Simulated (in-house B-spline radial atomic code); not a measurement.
## La III (La2+): [Ne] 3s1 3p6 3d10 4s2 4p6 4d10 5s2 5p6 5d2 (with a hole in an inner shell)

All numbers are computed (Dirac-Kohn-Sham relativistic LDA, spherical fractional occupations; Fermi nucleus of rms radius 4.855 fm) with a radial B-spline atomic code at the basis-set limit, not measured.

Screening seen three ways: the hydrogenic charge with the same mean radius, Z_r = [3n² - l(l+1)]/(2<r>), the one with the same energy, Z_e = n√(-2ε), and Slater's rules. Values are occupation-weighted means over j. An effective charge above Z reflects the relativistic contraction of the inner shells.

| shell | electrons | ε (eV) | <r> (bohr) | Z_r | Z_e | Slater |
| --- | --- | --- | --- | --- | --- | --- |
| 1s | 2 | -38557 | 0.02516 | 59.61 | 53.23 | 56.70 |
| 2s | 2 | -6198.5 | 0.1073 | 55.93 | 42.69 | 52.85 |
| 2p | 6 | -5585.7 | 0.09413 | 53.12 | 40.52 | 52.85 |
| 3s | 1 | -1365.1 | 0.2844 | 47.46 | 30.05 | 46.10 |
| 3p | 6 | -1166.9 | 0.2817 | 44.38 | 27.78 | 46.10 |
| 3d | 10 | -875.14 | 0.2582 | 40.67 | 24.06 | 36.85 |
| 4s | 2 | -294.69 | 0.6457 | 37.17 | 18.62 | 30.10 |
| 4p | 6 | -228.64 | 0.6804 | 33.81 | 16.40 | 30.10 |
| 4d | 10 | -131.1 | 0.7433 | 28.25 | 12.42 | 18.85 |
| 5s | 2 | -56.152 | 1.5 | 25.00 | 10.16 | 12.25 |
| 5p | 6 | -38.658 | 1.71 | 21.35 | 8.43 | 12.25 |
| 5d | 2 | -16.624 | 2.401 | 14.37 | 5.53 | 3.65 |

The least bound orbital is 5d5/2 at -16.5 eV, and it is also the most diffuse (<r> = 2.414 bohr). The part-filled 3s shell lies below the filled 5p shell in orbital energy.

Spin-orbit splittings of the orbital energies (j = l + 1/2 above j = l - 1/2 when positive): 2p 409.5 eV, 3p 80.8 eV, 3d 17.45 eV, 4p 17.93 eV, 4d 3.221 eV, 5p 2.896 eV, 5d 0.2991 eV.

For the 1s electron the small component carries 4.41 % of the norm, the zero-frequency Breit interaction raises the level by 102.2 eV, self-energy by 59.71 eV, and vacuum polarisation lowers it by 8.756 eV.

Cost: the run behind this took 1 s on one thread (processor not recorded).
